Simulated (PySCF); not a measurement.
# AtO: energy against distance

Set-up: PySCF, scalar-relativistic core potentials, basis sets At def2-TZVPP with ECP60, O def2-TZVPP. Energies in eV from At + O in their ground configurations at the same level. All curves are PBE0. state 1: ²Π (doublet), unpaired electrons π ↑; state 2: ⁴Σ⁻ (quartet), unpaired electrons σ ↑, π ↑↑, a second solution, started from another occupation.

```tsv
R (Å)	state 1	state 2
1.701	-0.891	2.0977
1.780	-1.669	1.0441
1.859	-2.076	0.3380
1.919	-2.212	-0.0296
1.978	-2.244	-0.2930
2.037	-2.203	-0.4759
2.116	-2.067	-0.6244
2.215	-1.820	-0.6978
2.334	-1.471	-0.6775
2.492	-1.024	-0.5539
```

Problem. Put a parabola through the three lowest points of the state 1 curve and estimate Re, k and ωe (reduced mass 14.86 u; 1 eV/Å² = 0.16022 mdyn/Å; ωe = 1302.8·√(k/μ) cm⁻¹).

Solution. Through R = 1.919, 1.978, 2.037 Å the second-order coefficient is 10.5 eV/Å², so Re ≈ 1.974 Å, k ≈ 3.36 mdyn/Å and ωe ≈ 619 cm⁻¹. A polynomial fit of higher order to the unrounded PBE0 energies gives Re = 1.971 Å, k = 3.50 mdyn/Å, ωe = 632 cm⁻¹; anharmonicity and rounding make the difference.

The higher-order fit for each curve: state 1: Re = 1.971 Å, ωe = 632 cm⁻¹, De = 2.24 eV; state 2: Re = 2.247 Å, ωe = 367 cm⁻¹, minimum 0.70 eV below the ground-state fragments.

⟨S²⟩ of the unrestricted solution departs from its pure value on part of the curve, where spin states mix. These are scalar-relativistic numbers at best; spin–orbit coupling would shift them, the dissociation energy most. The state is the lowest determinant that a PBE0 search found; another state may lie lower at other levels.
